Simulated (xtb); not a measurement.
Here is a job for xtb.
```
$ xtb mol.xyz --gfn 2 --uhf 1 --opt vtight --json

# file mol.xyz
4

C     -0.11542386    -0.02297766     0.05993465
Cl     1.52882091     0.02368469     0.04079560
H     -0.66423856     0.99827377    -0.01842269
H     -0.64294175    -0.88902449    -0.00711021
```

Problem. Give the total energy at the end of the optimisation at the level GFN2-xTB run with xtb.

Solution. -7.6196 Eh

Problem. What is the computed dipole moment (GFN2-xTB)?

Solution. 0.83 D
